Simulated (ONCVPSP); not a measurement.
# Building the ONCV potential for Ra (PBEsol, scalar-relativistic).

Ra (Z = 88), optimised norm-conserving Vanderbilt (ONCV), made with ONCVPSP 4.0.1 (PBEsol, scalar-relativistic). Core [Xe] 4f14 5d10, reference 6s2 6p6 (charge +2). Waves: 6s: rc 2.75 bohr, ncon 4, nbas 7, qcut 3.3 1/bohr, 2 projectors, debl 0.5 Ha; 6p: rc 2.65 bohr, ncon 4, nbas 7, qcut 4.7 1/bohr, 2 projectors, debl 3 Ha; d scattering state at 0.07 Ha: rc 2.75 bohr, ncon 4, nbas 8, qcut 3.5 1/bohr, 3 projectors, debl 1.7 Ha. Local part: polynomial inside 2.45 bohr (lpopt 4, dvloc0 0 Ha). Core correction: none.

In the s channel the program set the typed energies aside and used -1.739, 0.050 Ha. In the d channel the program set the typed energies aside and used 0.050, 1.750, 3.450 Ha.

- Cutoffs needed: 7.5 Ha and 13 Ha (the cutoffs (Ha) at which the residual kinetic energy of the hardest occupied pseudo-wave falls to 1 and 0.1 mHa per electron)
- Ghost test: no bound ghost flagged; GHOST(+) flagged for s at 158.7 eV
- Configuration tests: 1 of 4 tests not solved or not reliable

The ONCVPSP run behind this needed 4.1 s of wall time on one thread (processor not recorded).
